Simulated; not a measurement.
# Group exchange: HOI + C2H3F3O → H2O2 + C2H2F3I

Species: HOI `OI`, singlet; C2H3F3O (2,2,2-trifluoroethanol) `OCC(F)(F)F`, singlet; H2O2 `OO`, singlet; C2H2F3I (1,1,1-trifluoro-2-iodoethane) `FC(F)(F)CI`, singlet. The partners trade I for OH: O–I and C–OH bonds give way to O–OH and C–I.

Shapes, held fixed at every level: PBE0-D4/def2-TZVP. Flexible molecules stand in one conformer, not always the lowest. Programs: an electronic-structure code. The zero-point and thermal change to 298 K, harmonic and unscaled (PBE0-D4/def2-TZVP), is -1.4 kJ/mol.

Q: Estimate the reaction enthalpy at 298 K.

A: From tabulated heats of formation (Active Thermochemical Tables, CRC Handbook of Chemistry and Physics), ΔH(298 K) = +169.8 kJ/mol. Nearest: BHLYP-D4/def2-TZVPP (-5.5); farthest: CCSD(T)/def2-SVP (-26.0). 1 of 7 levels lie within 10 kJ/mol. The heats of C2H3F3O, C2H2F3I come from older tables and can be uncertain by 10 kJ/mol or more. For atoms past krypton def2 sets carry core potentials with scalar relativity. Correlated rows may include outer-core shells of I, which these sets cover unevenly. Core time is wall time times threads, on shared x86 and Arm servers, and rough.

```json
{"level": "r2SCAN-D4/def2-TZVPP", "kind": "meta-GGA", "ΔH (kJ/mol)": "+154.6", "computed − measured": "-15.1", "core time (all species)": "28 s"}
{"level": "B3LYP-D4/def2-TZVPP", "kind": "global hybrid", "ΔH (kJ/mol)": "+157.4", "computed − measured": "-12.3", "core time (all species)": "25 s"}
{"level": "BHLYP-D4/def2-TZVPP", "kind": "global hybrid", "ΔH (kJ/mol)": "+164.2", "computed − measured": "-5.5", "core time (all species)": "18 s"}
{"level": "wB97M-V/def2-TZVPP", "kind": "range-separated hybrid", "ΔH (kJ/mol)": "+156.2", "computed − measured": "-13.6", "core time (all species)": "61 s"}
{"level": "CCSD(T)/def2-SVP", "kind": "coupled cluster or CI", "ΔH (kJ/mol)": "+143.7", "computed − measured": "-26.0", "core time (all species)": "48 s"}
{"level": "CCSD/def2-SVP", "kind": "coupled cluster or CI", "ΔH (kJ/mol)": "+147.3", "computed − measured": "-22.5", "core time (all species)": "–"}
{"level": "CCSD(T)/def2-TZVPP", "kind": "coupled cluster or CI", "ΔH (kJ/mol)": "+152.0", "computed − measured": "-17.7", "core time (all species)": "22 min"}
```

Wall time of the runs with 3 to 9 atoms in the input: BHLYP-D4/def2-TZVPP single point (4 runs), 0.5 to 2.9 s each; B3LYP-D4/def2-TZVPP single point (4 runs), 0.6 to 4.1 s each; r2SCAN-D4/def2-TZVPP single point (4 runs), 1.1 to 4.2 s each; CCSD(T)/def2-SVP single point (4 runs), 0.2 to 9.5 s each; wB97M-V/def2-TZVPP single point (4 runs), 1.6 to 10 s each; PBE0-D4/def2-TZVP vibrational analysis (4 runs), 4 s to 2.1 min each; CCSD(T)/def2-TZVPP single point (4 runs), 1.1 s to 4.8 min each. They ran on 2 to 4 threads of various AMD EPYC and Arm Neoverse processors (where recorded). The times give a sense of scale, and aren't a controlled comparison. Some hosts were shared, and the program was a development build.
